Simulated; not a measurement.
Input (CCSD(T)/aug-cc-pVDZ):

Input:
```yaml
crystal:
  periodic: [false, false, false]
  atoms:
    - {symbol: Ge, position_ang: [-0.20405389, -0.11611562, 0.26024888]}
    - {symbol: O, position_ang: [1.08907186, -0.99577764, -0.48780733]}
    - {symbol: H, position_ang: [1.30796596, -1.89757175, -0.19444646]}
    - {symbol: O, position_ang: [-0.31320287, 1.43728116, -0.50173047]}
    - {symbol: H, position_ang: [-0.98519356, 2.08124341, -0.21721516]}
basis:
  gaussian:
    orbitals: aug-cc-pVDZ
total_charge: 1
magnetization: {spin_polarized: true, initial_magnetization: 1}
correlation: {method: ccsd_t, electrons: outside_noble_gas}
output: {forces: true}
```

Output:

```
Functional definition: HF
integrals: 0.22 GiB planned
1014 factors; integrals over basis functions are off by at most 8.3e-4 eV
mean field: 0.40 GiB planned
mean field evaluation 1: about -60560.1489 eV, gradient 5.5e1 eV
mean field evaluation 2: about -60560.1507 eV, gradient 5.5e1 eV
mean field evaluation 4: about -60571.8692 eV, gradient 3.3e0 eV
mean field evaluation 8: about -60572.0146 eV, gradient 9.6e-2 eV
mean field evaluation 16: about -60571.9919 eV, gradient 1.0e0 eV
mean field evaluation 32: about -60569.2671 eV, gradient 2.4e-1 eV
mean field evaluation 64: about -60563.3322 eV, gradient 5.4e0 eV
mean field evaluation 96: about -60567.1376 eV, gradient 1.9e-3 eV
mean field evaluation 128: about -60562.2887 eV, gradient 2.8e-2 eV
mean field -60572.01482470 eV, -2225.9804876213 hartree, gradient 1.6e-6 eV, S^2 0.778007; 1 other end points of the search recorded, 0 dependent functions left out
determinant -60572.01482470 eV, -2225.9804876213 hartree, with singles and doubles -60585.14369202 eV, -2226.4629645964 hartree
determinant -60569.26908292 eV, -2225.8795834721 hartree, with singles and doubles -60582.31207212 eV, -2226.3589044844 hartree
16 core orbitals not correlated
reference -60572.01482470 eV, -2225.9804876213 hartree; 9, 8 occupied and 75, 76 virtual orbitals, 1014 factors
densities: 0.94 GiB planned
second order -12.84649249 eV of doubles, -0.00000000 eV of singles
coupled cluster: 0.62 GiB planned
cycle   1  -13.10740029 eV  change   -3.9e-1 eV  update   2.7e-2
cycle   2  -13.13743480 eV  change   -3.0e-2 eV  update   6.6e-3
cycle   3  -13.13752210 eV  change   -8.7e-5 eV  update   3.8e-3
cycle   4  -13.13944517 eV  change   -1.9e-3 eV  update   1.1e-3
cycle   5  -13.13952075 eV  change   -7.6e-5 eV  update   6.0e-4
cycle   6  -13.13993512 eV  change   -4.1e-4 eV  update   2.6e-4
cycle   7  -13.13994235 eV  change   -7.2e-6 eV  update   1.2e-4
cycle   8  -13.13995615 eV  change   -1.4e-5 eV  update   4.6e-5
cycle   9  -13.13994231 eV  change    1.4e-5 eV  update   2.0e-5
cycle  10  -13.13993666 eV  change    5.6e-6 eV  update   8.1e-6
cycle  11  -13.13993578 eV  change    8.8e-7 eV  update   3.1e-6
cycle  12  -13.13993578 eV  change   -4.9e-9 eV  update   9.4e-7
perturbative correction -0.45633612 eV, -0.0167700430 hartree
the calculation of the forces begins
Total energy: -60585.61109660 eV, -2226.4801413979 hartree
Atom 0 at    -0.204054    -0.116116     0.260249 Å, force    -0.295395    -0.168093     0.376744 eV/Å
Atom 1 at     1.089072    -0.995778    -0.487807 Å, force     0.333318    -0.108892    -0.258562 eV/Å
Atom 2 at     1.307966    -1.897572    -0.194446 Å, force    -0.016380    -0.100707     0.071870 eV/Å
Atom 3 at    -0.313203     1.437281    -0.501730 Å, force     0.074161     0.340766    -0.261135 eV/Å
Atom 4 at    -0.985194     2.081243    -0.217215 Å, force    -0.095704     0.036926     0.071082 eV/Å
Dipole moment:    -0.351151    -0.199821     0.447856 e Å
```
